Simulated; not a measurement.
A made-up structure of C₂H₅NSi, singlet:

```xyz
9
angstrom
C 0.9385 1.3486 -1.0022
C -1.1100 -1.7482 1.3555
Si -1.1196 -0.5984 0.0992
N 0.2186 0.3373 -0.2587
H 1.8086 0.9553 -1.5423
H 1.2438 2.2051 -0.3884
H 0.2611 1.7505 -1.7688
H -1.9639 -2.3391 1.5684
H -0.2793 -1.9534 1.9811
```

It is relaxed with PBE-D4/def2-SVP and then PBE0-D4/def2-TZVP. Atoms count as bonded within 1.22 times the sum of their covalent radii (H–H: 0.88 Å). The end point is not checked to be a true minimum.

Question: Does its bonding change? (Judge from chemistry; the calculation decides.)

Answer: The calculation gives: No: no bond forms or breaks.

Where it ends: The first stage lowers the energy by 0.84 eV in 20 steps. It ends as C₂H₅NSi (C=[Si]=NC):
```
atom    x (Å)    y (Å)    z (Å)
  C1   0.8550   1.4240  -1.1101
  C2  -1.1599  -1.8074   1.4936
 Si3  -0.3740  -0.6829   0.5013
  N4   0.1738   0.5256  -0.2633
  H5   1.5736   0.9227  -1.7676
  H6   1.4027   2.1688  -0.5227
  H7   0.1477   1.9709  -1.7427
  H8  -1.9711  -2.3915   1.0805
  H9  -0.6500  -2.1726   2.3751
```

For scale, one of the runs: PBE0-D4/def2-TZVP relaxation, 160 basis functions, launched by `dft run in.yaml --threads 2 --pin off --events-out ev --progress --plain --max-ram 4352MiB`. Hardware: 2 CPU threads of an Arm Neoverse V2, shared host. Wall time about 54 s.
